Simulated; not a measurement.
Reaction (hydrogenolysis of the Si–N bond): `N=C[SiH](N)N` + H₂ → `N=C[SiH2]N` + NH₃

Program: an electronic-structure code. Geometries: PBE0-D4/def2-TZVP. ΔE: electronic, gas phase. CBS: MP2 limit from def2 TZ/QZ plus the TZ coupled-cluster correction, frozen cores. This one scheme is used for every species. Functionals use def2-TZVPP. B3LYP here is the variant with VWN-RPA as its local correlation; programs differ in this. Each species was taken in one conformer, which may not be the lowest.

`N=C[SiH](N)N`:

Z-matrix (Å, degrees):
```
Si
C 1 1.897
N 1 1.696 2 102.0
N 1 1.707 2 115.1 3 121.5
H 1 1.494 2 106.9 3 -124.7
N 2 1.272 1 119.6 3 8.0
H 2 1.103 1 119.0 3 -172.4
H 3 1.004 1 125.2 2 -172.1
H 3 1.009 1 117.4 2 -13.4
H 4 1.006 1 123.1 2 -66.0
H 4 1.005 1 122.4 2 99.6
H 6 1.022 2 112.1 1 179.7
```

H₂:

```xyz
2

H     0.068    0.113   -0.349
H    -0.068   -0.113    0.349
```

`N=C[SiH2]N`:

Cartesian coordinates in Å:
```
N 1.260 -1.008 0.913
C 0.545 0.018 1.138
Si -0.627 0.652 -0.210
N -0.622 -0.245 -1.669
H 1.845 -1.243 1.718
H 0.588 0.555 2.101
H -0.228 2.056 -0.500
H -1.999 0.634 0.366
H 0.225 -0.236 -2.218
H -0.987 -1.185 -1.638
```

NH₃:

Cartesian coordinates in Å:
```
N -0.101 -0.193 0.179
H 0.274 -0.618 -0.660
H -0.817 0.460 -0.114
H 0.644 0.351 0.595
```

(1) Is it downhill or uphill in electronic energy at CCSD(T)/CBS, and by how much? (Best estimate.)

(2) What do these levels give: PBE-D4, B3LYP-D4, ωB97X-V, ωB97M-V, B2PLYP, PBE, r2SCAN, PBE0, HF/def2-TZVPP, SCS-MP2/def2-TZVPP, CCSD/def2-TZVPP, MP2/def2-QZVPP? (Estimate.)

Largest T1 diagnostic among the species: 0.012.

Answers

(1) The calculation gave: Uphill: ΔE = +51.5 kJ/mol.

(2) Computed: PBE-D4 46.9, B3LYP-D4 50.5, ωB97X-V 48.8, ωB97M-V 51.8, B2PLYP 46.8, PBE 41.0, r2SCAN 51.5, PBE0 41.9, HF/def2-TZVPP 35.1, SCS-MP2/def2-TZVPP 49.3, CCSD/def2-TZVPP 44.7, MP2/def2-QZVPP 57.6 kJ/mol.

The D4 term adds +9.3 kJ/mol with B3LYP and +5.0 kJ/mol with PBE0; it sums over pairs of atoms, weighted by their polarisabilities, and B3LYP, whose exchange is more repulsive, gets the larger term. In def2-TZVPP, CCSD(T) changes the Hartree–Fock value by +12.5 kJ/mol (the triples alone add +2.9 kJ/mol) and MP2 changes it by +20.0 kJ/mol.

Wall times of runs on species here (2 to 12 atoms): B97M-V/def2-TZVPP single point (3 runs), 0.15 to 11 s each on 2 threads; PBE-D4/def2-TZVPP single point (4 runs), 0.1 to 2.9 s each on 2 to 4 threads; wB97X-V/def2-TZVPP single point (4 runs), 0.15 to 9 s each on 2 to 4 threads; wB97M-V/def2-TZVPP single point (4 runs), 0.15 to 14 s each on 2 to 4 threads; PBE0-D4/def2-TZVP relaxation (4 runs), 0.15 to 55 s each on 2 to 4 threads; CCSD(T)/def2-TZVPP single point (4 runs), 0.1 s to 3.1 min each on 2 to 4 threads. They ran on various AMD EPYC and Arm Neoverse processors (where recorded). Some hosts were shared, and the program was a development build.
